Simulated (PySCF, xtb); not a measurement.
C3H6BNO2, SMILES OB1CN=COC1.

GFN2-xTB run with xtb at its own geometry gives an orbital gap of 3.99 eV and a dipole moment of 3.94 D.

The structure is a stationary point at ωB97X-D3(BJ)/def2-SVP. This is a generated structure with no PubChem entry under its InChIKey; it may be hypothetical. The values are those of a single conformer.

**Question.** What does M06-2X/def2-TZVP in PySCF give? (The exact figures need the calculation; the answer reports its results.)

**Answer.** gap 9.12 eV (levels -8.27 and 0.85 eV), dipole 3.33 D.
